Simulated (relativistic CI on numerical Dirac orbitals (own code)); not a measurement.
**Cf XLVII: q coefficients and field-shift factors**

Calculated at this level of theory: Dirac-Coulomb-Breit CI, KLI orbitals optimised for each configuration, derivatives by finite differences, unscaled Slater integrals, QED left out (own radial code, finite nucleus).

Configuration list (outside the closed core [Kr] 4d10): 4f6, 4f5 5s, 4f4 5s2. Levels of other configurations are missing.

With x = (α/α₀)² − 1 an excitation energy changes as ω = ω₀ + qx; K = 2q/ω₀ is the relative enhancement. Terms are leading LS components, so labels can repeat. The field-shift factor is F = δν/δ⟨r²⟩ for the transition from the lowest level.

Lowest level 4f6 3P_0.

```
   Level  ω₀ (cm⁻¹)  q (cm⁻¹)     K  F (GHz/fm²)
4f6 5D_1     120204    150200   2.5         21.6
4f6 7F_2     180401    180900  2.01         27.2
4f6 3H_6     189209    142200   1.5         23.1
4f6 7F_3     208174    177900  1.71         27.8
4f6 7F_4     226972    179400  1.58         28.6
4f6 5G_5     231658    173900   1.5         28.1
4f6 7F_0     266579    295700  2.22         43.5
4f6 7F_2     286372    261900  1.83         40.1
4f6 5G_6     302051    294700  1.95         44.8
4f6 7F_3     309371    288600  1.87         44.1
4f6 7F_1     321881    313200  1.95         47.4
4f6 7F_4     327797    295800   1.8         45.6
4f6 5L_7     329732    285900  1.73         44.7
```

At this charge energies of transitions that change n are usually good to better than 1 %, and those within a shell (Δn = 0) to a few per cent.
